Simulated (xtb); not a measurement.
C8H14Pt (SMILES [CH3][Pt+]([CH3])[CH3].c1cc[cH-]c1), singlet, geometry from GFN2-xTB (such geometries of metal compounds can be far from the true shape). Base run: xtb with GFN2-xTB.

The xtb input:
```
$ xtb mol.xyz --gfn 2 --chrg 0 --uhf 0 --json

# file mol.xyz
23

Pt     0.23665188     0.07965162     0.01883613
C     -1.32198396    -1.60420434     0.38348031
C     -1.30724301    -1.30506731    -1.00612455
C     -1.77317875     0.01982401    -1.16693467
C     -2.02422973     0.56002914     0.11503446
C     -1.76291452    -0.45721237     1.07296765
H     -1.15742121    -2.57858202     0.81840017
H     -1.16058169    -2.02123098    -1.80046326
H     -1.99263019     0.50122224    -2.10810169
H     -2.51441732     1.50049955     0.31654248
H     -1.99379500    -0.40292417     2.12624588
C      1.04055881     1.24735131     1.51785407
H      0.93660734     0.69375328     2.45523805
H      0.44354813     2.16136157     1.57751792
H      2.08619483     1.52599043     1.39779814
C      1.22608262     1.27537804    -1.33756058
H      0.65554629     2.20418710    -1.42720942
H      1.21302328     0.75402307    -2.29894153
H      2.25740630     1.52632325    -1.09548220
C      1.93708907    -1.08479146     0.11594111
H      1.94092812    -1.73377067    -0.76394951
H      1.85853415    -1.70445352     1.01361225
H      2.88312695    -0.54706789     0.15162773
```

Variants of this job, named by their change:

```json
[
 {"change": "base", "ΔE vs base (eV)": "0.00", "SCF cycles": "12", "dipole (D)": "1.06"},
 {"change": "charge = 1; multiplicity = 4", "ΔE vs base (eV)": "15.91", "SCF cycles": "17", "dipole (D)": "-"},
 {"change": "charge = -1; multiplicity = 2", "ΔE vs base (eV)": "-3.88", "SCF cycles": "15", "dipole (D)": "-"},
 {"change": "charge = 1; multiplicity = 2", "ΔE vs base (eV)": "12.33", "SCF cycles": "14", "dipole (D)": "-"},
 {"change": "charge = 0; multiplicity = 5", "ΔE vs base (eV)": "7.09", "SCF cycles": "15", "dipole (D)": "2.77"},
 {"change": "charge = 0; multiplicity = 3", "ΔE vs base (eV)": "3.38", "SCF cycles": "17", "dipole (D)": "1.94"},
 {"change": "charge = 2; multiplicity = 1", "ΔE vs base (eV)": "29.72", "SCF cycles": "16", "dipole (D)": "-"}
]
```

All states are at the same geometry, so the differences are vertical. In GFN-xTB differences between charges lack an empirical shift and aren't ionisation energies, and spin states lack spin polarisation.
